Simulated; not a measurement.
Results of a calculation; reference values are marked as such.
Neutral californium inside a hard spherical wall (all orbitals vanish at R), configuration held at [Rn] 5f10 7s2 and not refilled when levels cross. Code: a radial shooting solver on a logarithmic mesh with Libxc functionals. Model: scalar-relativistic Kohn-Sham, LDA (Slater exchange, Perdew-Wang correlation), spin-polarised, spherical densities, finite nucleus; open shells are filled with parallel spins first (spin-orbit coupling, left out, can overturn this in heavy ions); Fermi nuclear charge, rms radius 5.84 fm (estimated from 0.836 A^(1/3) + 0.57 fm). Eigenvalues in eV for spin up, with the zero of energy where the potential of the charges vanishes at infinity; a dash marks a level that is unbound or too diffuse for the functional's potential to be trusted. A positive occupied level is held by the wall or, in an anion where self-interaction has pushed it up, behind a barrier. The pressure on the wall is -dE/dV.

R (bohr)  E (hartree)  kinetic (hartree)    e(6s)    e(6p)   e(5f)   e(7s)  e(6d, empty)  e(7p, empty)  pressure (GPa)
free      -32897.1622          39751.004  -57.220  -24.993  -5.149  -4.255        -1.101        -0.959               0
12        -32897.1620          39751.007  -57.200  -24.974  -5.130  -4.240        -1.072        -0.844         0.00344
10        -32897.1606          39751.022  -57.112  -24.887  -5.043  -4.165        -0.969        -0.580          0.0391
8         -32897.1499          39751.105  -56.723  -24.504  -4.659  -3.793        -0.543         0.344           0.447
6         -32897.0720          39751.535  -55.330  -23.167  -3.278  -2.016         1.067         3.884            5.93
5         -32896.9055          39752.316  -53.619  -21.576  -1.549   0.927         3.250         9.125            26.3
3.5       -32895.4937          39758.605  -45.873  -14.265   6.781  19.272        14.328        37.313             467
2.5       -32888.0960          39788.673  -24.384   10.028  31.144  85.869        50.210        123.76            6610
1.5       -32802.5067          40084.311   132.42   210.21  161.58  542.44        308.33        645.89          285000

Time and hardware: 9 timed runs behind this took 0.29 to 0.37 s of wall time each (median 0.34 s), on one thread (processor not recorded).
